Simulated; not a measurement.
Q: The mean radii <r> (bohr) of the occupied orbitals of an atom or ion are listed with their occupations. Method: scalar-relativistic Kohn-Sham, PBE, spin-polarised, spherical densities, finite nucleus; Fermi nuclear charge, rms radius of each element as measured or else 0.836 A^(1/3) + 0.57 fm; computed with a radial shooting solver on a logarithmic mesh with Libxc functionals.

| orbital | occ. | <r> |
|---|---|---|
| 1s down | 1 | 0.01220 |
| 1s up | 1 | 0.01220 |
| 2s up | 1 | 0.05115 |
| 2s down | 1 | 0.05115 |
| 2p up | 3 | 0.04873 |
| 2p down | 3 | 0.04873 |
| 3s up | 1 | 0.1322 |
| 3s down | 1 | 0.1322 |
| 3p up | 3 | 0.1382 |
| 3p down | 3 | 0.1382 |
| 3d up | 5 | 0.1262 |
| 3d down | 5 | 0.1262 |
| 4s up | 1 | 0.2841 |
| 4s down | 1 | 0.2841 |
| 4p up | 3 | 0.3093 |
| 4p down | 3 | 0.3093 |
| 4d up | 5 | 0.3197 |
| 4d down | 5 | 0.3197 |
| 4f up | 7 | 0.3100 |
| 4f down | 7 | 0.3100 |
| 5s up | 1 | 0.5783 |
| 5s down | 1 | 0.5777 |
| 5p up | 3 | 0.6553 |
| 5p down | 3 | 0.6545 |
| 5d up | 5 | 0.7582 |
| 5d down | 5 | 0.7574 |
| 6s up | 1 | 1.275 |
| 6s down | 1 | 1.281 |
| 6p up | 3 | 1.627 |
| 6p down | 3 | 1.643 |
| 5f up | 7 | 1.150 |
| 7s up | 1 | 3.873 |
| 7s down | 1 | 3.935 |
| 5f down | 4 | 1.178 |

Name the element and its charge. Open shells, if any, are filled with parallel spins first.

A: Z = 99, einsteinium, charge 0: Es in [Rn] 5f11 7s2. The 1s radius gives Z: for a bare nucleus <r> = (2 gamma + 1)/(2Z) with gamma = sqrt(1 - (Z/c)^2), 0.01203 bohr for Z = 99, and screening makes it slightly larger (0.01220 here). The occupations add up to 99, and the charge is Z minus that.

Cost: the run behind this took 0.51 s (wall time) on one thread (processor not recorded).
